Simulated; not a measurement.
Reactions of C2H6S2Si, SMILES `CC1(S)[SiH2]S1`.

Program: an electronic-structure code. Geometries: PBE0-D4/def2-TZVP. ΔE: electronic, gas phase. CBS: MP2 limit from def2 TZ/QZ plus the TZ coupled-cluster correction, frozen cores. This one scheme is used for every species, atoms too. DFT in def2-TZVPP. No spin–orbit coupling; open shells (•) take unrestricted orbitals. Spin–orbit coupling would lower the free atoms: a little for C, S, Si. One conformer a species, not always the lowest.

| reaction | PBE0-D4 (kJ/mol) | HF/CBS(def2) (kJ/mol) | CCSD(T)/CBS(def2) (kJ/mol) |
| --- | --- | --- | --- |
| `CC1(S)[SiH2]S1` → `[CH2]` (triplet) + `SC1[SiH2]S1` | 439 | 286 | 444 |
| `CC1(S)[SiH2]S1` + H₂ → `CC1[SiH2]S1` + H₂S | -64 | -99 | -63 |
| `CC1(S)[SiH2]S1` + `[CH3][Al]([OH])[OH]` → `C[O][Al]([CH3])[OH]` + `SC1[SiH2]S1` | 65 | 44 | 71 |
| `CC1(S)[SiH2]S1` + `CN[SiH](N)F` → `CN(C)[SiH](N)F` + `SC1[SiH2]S1` | 32 | 29 | 36 |
| `CC1(S)[SiH2]S1` → 2 C• + 6 H• + 2 S• + Si• | 3837 | 2726 | 3815 |
| `CC1(S)[SiH2]S1` + H₂ → `SC1[SiH2]S1` + CH₄ | -62 | -89 | -59 |
| `CC1(S)[SiH2]S1` + H–F → `CC1(F)[SiH2]S1` + H₂S | 35 | 13 | 45 |

Largest T1 diagnostic: 0.013, for `CC1(F)[SiH2]S1`.

Wall-clock times of runs on species here: CCSD(T)/def2-TZVPP single point (13 runs), 0.1 s to 2.6 min each. They ran on 2 to 4 threads of various AMD EPYC, Arm Neoverse and Intel Xeon processors (where recorded), plus one NVIDIA H100 GPU for one of the runs. Some shared hosts and GPUs; development build.
